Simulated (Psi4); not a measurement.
Here is a job for Psi4.
```
memory 2 GB

molecule {
0 1
  O    -1.01613456   -0.43506422    0.00008010
  C    -0.00172708    0.41293984   -0.00731108
  O     1.15287091    0.11408067    0.00661676
  H    -0.69904529   -1.35443854    0.01870322
  H    -0.38448302    1.44466792   -0.02841162
}

set basis 6-31g

energy('bhhlyp')
print_variables()
```

Q: Predict the number of basis functions from BHHLYP/6-31G (Psi4).

A: 31

Q: Give the total energy at the level BHHLYP/6-31G.

A: -189.5732 Eh
